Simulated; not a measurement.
Program: an electronic-structure code.

Input file:

```yaml
crystal:
  periodic: [false, false, false]
  atoms:
    - { symbol: B, position_ang: [0.008943, -0.582512, -0.33292] }
    - { symbol: F, position_ang: [-0.22416, 0.165524, 0.743669] }
    - { symbol: H, position_ang: [1.121039, -0.67419, -0.746543] }
    - { symbol: O, position_ang: [-1.00299, -1.212483, -0.925687] }
    - { symbol: H, position_ang: [-1.852553, -1.080216, -0.52925] }
    - { symbol: Br, position_ang: [-0.251542, 3.563952, 2.27691] }
    - { symbol: H, position_ang: [0.158943, -0.482512, -0.33292] }
basis:
  gaussian: { orbitals: def2-SVP }
hamiltonian:
  xc: hf
neb:
  order_check: false
  images: 9
  f_tol: 0.03
  max_iterations: 3
  final_atoms:
    - { symbol: B, position_ang: [-0.18744587, 0.43987385, -0.46712172] }
    - { symbol: F, position_ang: [-0.02887654, 0.04820006, 2.43869502] }
    - { symbol: H, position_ang: [0.87613959, -0.08312563, -0.58235179] }
    - { symbol: O, position_ang: [-1.34968507, -0.17805908, -0.62363291] }
    - { symbol: H, position_ang: [-1.28556396, -1.10802063, -0.78364617] }
    - { symbol: Br, position_ang: [-0.22301795, 2.34911701, -0.07569354] }
    - { symbol: H, position_ang: [-0.15614821, 0.94301342, 2.40955111] }
  initial_path: idpp
```

Run as:

```bash
$ dft run input.yaml --threads 1 --pin off --max-ram 2048MiB --backend cpu --events-out ev --progress --plain --runs-dir out
```

Problem. What happens when this is run, and what is wrong with the input?

Solution. The last atom was typed 0.18 Å from the first. The program accepted the input, but its numbers aren't properties of this system. It did not converge within its limit.

```
WARN: NEB end point (image 0): max|allowed force component| = 1.395e3 eV/Å (the criterion of neb.relax_end_points is 1.000e-2). That is over neb.f_tol: it is no minimum, so the barrier can be far off. Relax it first
NEB end point (image 10): max|allowed force component| = 1.895e-2 eV/Å (the criterion of neb.relax_end_points is 1.000e-2)
NEB iter   1: max|band force component| = 1.845e2 eV/Å  barrier→ = 0.0000 eV  barrier← = 206.1833 eV  Δτ_max = 0.2000 Å  (1210 SCF iters)
NEB iter   2: max|band force component| = 3.089e1 eV/Å  barrier→ = 0.0000 eV  barrier← = 206.1833 eV  Δτ_max = 0.2000 Å  (450 SCF iters)
NEB iter   3: max|band force component| = 1.476e1 eV/Å  barrier→ = 0.0000 eV  barrier← = 206.1833 eV  Δτ_max = 0.2000 Å  (387 SCF iters)
Error: NEB band did not converge after 3 iterations: max|band force component| = 1.48e1 eV/Å (threshold 3.0e-2); raise `neb.max_iterations` in a new run, which can start from the last band evaluated (`neb.initial_path`, with `crystal.atoms` and `neb.final_atoms` set to its first and last images), …
```

Time and hardware: the run behind this (7 atoms in its input) lasted 50 s of wall time on one thread of AMD EPYC 7R43 (Zen 3), with a peak memory of 0.2 GiB. The host was shared, and the program was a development build.
